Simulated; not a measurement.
Values are calculated unless marked as measured or tabulated.
Coulomb parameter of the 5f shell of the californium ion Cf2+ in the model configuration [Rn] 5f9 7s1, as a second difference U = [E(n + 0.5) + E(n - 0.5) - 2 E(n)] / (0.5)^2 with all orbitals relaxed. "Bare": the charge of the atom changes with n. "Screened": the 7s shell takes up the change at fixed total charge, which measures U(5f,5f) + U(7s,7s) - 2 U(5f,7s). Code: a radial shooting solver on a logarithmic mesh with Libxc functionals. Model: Dirac Kohn-Sham, PBE, spin-unpolarised, spherical densities, finite nucleus; open shells are shared between the two j in proportion to 2j + 1; Fermi nuclear charge, rms radius 5.84 fm (estimated from 0.836 A^(1/3) + 0.57 fm).

case	configuration	E - E(n) (eV)
start	[Rn] 5f9 7s1	0.000
bare +0.5	[Rn] 5f9.5 7s1	-10.200
bare -0.5	[Rn] 5f8.5 7s1	13.784
screened +0.5	[Rn] 5f9.5 7s0.5	-2.876
screened -0.5	[Rn] 5f8.5 7s1.5	3.960

U(bare) = 14.335 eV, U(screened by 7s) = 4.336 eV.

Timing: 5 timed runs behind this took 0.21 to 0.22 s of wall time each (median 0.22 s), on one thread (processor not recorded).
